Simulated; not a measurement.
input.yaml

```yaml
crystal:
  periodic: [false, false, false]
  atoms:
    - { symbol: W, position_ang: [0.037726, -0.015466, -0.166057] }
    - { symbol: Cl, position_ang: [0.559586, -0.873451, 1.985319] }
    - { symbol: F, position_ang: [1.868129, -0.064185, -0.300969] }
    - { symbol: F, position_ang: [-0.157516, 1.479994, -1.228242] }
    - { symbol: F, position_ang: [-1.349541, 0.786356, 0.721648] }
    - { symbol: H, position_ang: [-0.964219, -1.312615, 0.047697] }
    - { symbol: F, position_ang: [0.003584, -0.92753, -1.758927] }
    - { symbol: Br, position_ang: [1.441002, 2.718409, 2.020769] }
    - { symbol: H, position_ang: [1.507549, 1.407688, 2.724963] }
basis:
  gaussian: { orbitals: def2-SVP }
hamiltonian:
  xc: hf
relax:
  f_tol: 0.03
  max_steps: 50
```

Command:

```bash
$ dft run input.yaml --threads 4 --pin off --max-ram 5120MiB --backend cpu --events-out ev --progress --plain --runs-dir out
```

Hardware: 4 threads of Arm Neoverse V2 (shared host).

**Question.** Roughly how long does this run take, and how much memory?

**Answer.** 33 s, with a peak of 0.48 GiB, for 15 ionic steps.
